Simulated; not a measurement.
Ga2H6 (SMILES [GaH3].[GaH3]), charge 0, multiplicity 1, relaxed at each level with the program; harmonic frequencies from differences of analytic forces, average atomic masses, frozen cores.

```json
[
 {"level": "HF/def2-TZVPP", "Ga1–Ga2 (Å)": "2.6467", "Ga1–H3 (Å)": "1.7750", "Ga1–H4 (Å)": "1.5625", "Ga1–H5 (Å)": "1.5625", "Ga1–H6 (Å)": "1.7750", "Ga2–H3 (Å)": "1.7750", "Ga2–Ga1–H3 (°)": "41.8", "Ga2–Ga1–H4 (°)": "115.5", "Ga2–Ga1–H5 (°)": "115.5", "dipole (D)": "0.00"},
 {"level": "PBE/def2-TZVPP", "Ga1–Ga2 (Å)": "2.6089", "Ga1–H3 (Å)": "1.7641", "Ga1–H4 (Å)": "1.5595", "Ga1–H5 (Å)": "1.5595", "Ga1–H6 (Å)": "1.7641", "Ga2–H3 (Å)": "1.7641", "Ga2–Ga1–H3 (°)": "42.3", "Ga2–Ga1–H4 (°)": "114.5", "Ga2–Ga1–H5 (°)": "114.5", "dipole (D)": "0.00"},
 {"level": "r2SCAN/def2-TZVPP", "Ga1–Ga2 (Å)": "2.5764", "Ga1–H3 (Å)": "1.7441", "Ga1–H4 (Å)": "1.5451", "Ga1–H5 (Å)": "1.5451", "Ga1–H6 (Å)": "1.7441", "Ga2–H3 (Å)": "1.7441", "Ga2–Ga1–H3 (°)": "42.4", "Ga2–Ga1–H4 (°)": "114.8", "Ga2–Ga1–H5 (°)": "114.8", "dipole (D)": "0.00"},
 {"level": "B3LYP/def2-TZVPP", "Ga1–Ga2 (Å)": "2.6189", "Ga1–H3 (Å)": "1.7603", "Ga1–H4 (Å)": "1.5528", "Ga1–H5 (Å)": "1.5528", "Ga1–H6 (Å)": "1.7603", "Ga2–H3 (Å)": "1.7603", "Ga2–Ga1–H3 (°)": "41.9", "Ga2–Ga1–H4 (°)": "114.8", "Ga2–Ga1–H5 (°)": "114.8", "dipole (D)": "0.00"},
 {"level": "PBE0/def2-TZVPP", "Ga1–Ga2 (Å)": "2.5910", "Ga1–H3 (Å)": "1.7546", "Ga1–H4 (Å)": "1.5525", "Ga1–H5 (Å)": "1.5525", "Ga1–H6 (Å)": "1.7546", "Ga2–H3 (Å)": "1.7546", "Ga2–Ga1–H3 (°)": "42.4", "Ga2–Ga1–H4 (°)": "114.8", "Ga2–Ga1–H5 (°)": "114.8", "dipole (D)": "0.00"},
 {"level": "wB97X-V/def2-TZVPP", "Ga1–Ga2 (Å)": "2.5848", "Ga1–H3 (Å)": "1.7524", "Ga1–H4 (Å)": "1.5489", "Ga1–H5 (Å)": "1.5489", "Ga1–H6 (Å)": "1.7524", "Ga2–H3 (Å)": "1.7524", "Ga2–Ga1–H3 (°)": "42.5", "Ga2–Ga1–H4 (°)": "115.0", "Ga2–Ga1–H5 (°)": "115.0", "dipole (D)": "0.00"},
 {"level": "MP2/cc-pVTZ", "Ga1–Ga2 (Å)": "2.6390", "Ga1–H3 (Å)": "1.7694", "Ga1–H4 (Å)": "1.5655", "Ga1–H5 (Å)": "1.5655", "Ga1–H6 (Å)": "1.7694", "Ga2–H3 (Å)": "1.7694", "Ga2–Ga1–H3 (°)": "41.8", "Ga2–Ga1–H4 (°)": "115.0", "Ga2–Ga1–H5 (°)": "115.0", "dipole (D)": "0.00"},
 {"level": "CCSD(T)/cc-pVDZ", "Ga1–Ga2 (Å)": "2.6493", "Ga1–H3 (Å)": "1.7753", "Ga1–H4 (Å)": "1.5719", "Ga1–H5 (Å)": "1.5719", "Ga1–H6 (Å)": "1.7753", "Ga2–H3 (Å)": "1.7753", "Ga2–Ga1–H3 (°)": "41.7", "Ga2–Ga1–H4 (°)": "115.0", "Ga2–Ga1–H5 (°)": "115.0", "dipole (D)": "0.00"},
 {"level": "CCSD(T)/cc-pVTZ", "Ga1–Ga2 (Å)": "2.6464", "Ga1–H3 (Å)": "1.7768", "Ga1–H4 (Å)": "1.5736", "Ga1–H5 (Å)": "1.5736", "Ga1–H6 (Å)": "1.7768", "Ga2–H3 (Å)": "1.7768", "Ga2–Ga1–H3 (°)": "41.9", "Ga2–Ga1–H4 (°)": "115.0", "Ga2–Ga1–H5 (°)": "115.0", "dipole (D)": "0.00"}
]
```
